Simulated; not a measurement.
Reaction: CH3BO (SMILES B.[O+]#[C-]) → CH3BO+ (parent SMILES B.[C-]#[O+], doublet) + e-
Each species at its own B3LYP-D3(BJ)/def2-TZVP minimum. The neutral is borane carbonyl (C3v). In the cation (Cs), two of the hydrogens on boron have drawn close together, much like a bound H2, so the adiabatic value includes a large relaxation.

Total energies in hartree. UHF or UKS for unpaired electrons; spin-orbit terms are left out. Correlated methods leave the cores frozen. No relativity. The spin of CH3BO+ (parent SMILES B.[C-]#[O+], doublet) was assumed, and the state is the lowest solution found for it.

| species | HF/cc-pVTZ | CCSD(T)/cc-pVTZ | HF/cc-pVQZ | CCSD(T)/cc-pVQZ | CCSD(T)/cc-pVDZ | CCSDT(Q)/cc-pVDZ |
|---|---|---|---|---|---|---|
| 1: CH3BO (SMILES B.[C-]#[O+]) | -139.19173 | -139.73172 | -139.20205 | -139.77245 | -139.59723 | -139.59944 |
| 2: CH3BO+ (parent SMILES B.[C-]#[O+], doublet) | -138.83491 | -139.34467 | -138.84527 | -139.38354 | -139.21653 | -139.21893 |

Question: Work out the adiabatic ionisation energy (electronic) in eV: take Hartree-Fock from cc-pVQZ, extrapolate the CCSD(T) correlation energy as X^-3 (X = 3, 4), and add CCSDT(Q) - CCSD(T) in cc-pVDZ. 1 hartree = 27.211 eV.

Answer: 
Species 1: correlation (64·(-0.57040) - 27·(-0.53999))/37 = -0.59259; step -0.00221; E1 = -139.20205 + (-0.59259) + (-0.00221) = -139.79685
Species 2: correlation (64·(-0.53827) - 27·(-0.50976))/37 = -0.55907; step -0.00240; E2 = -138.84527 + (-0.55907) + (-0.00240) = -139.40674
-1·E1 +1·E2 = 0.39011 hartree = 10.62 eV.
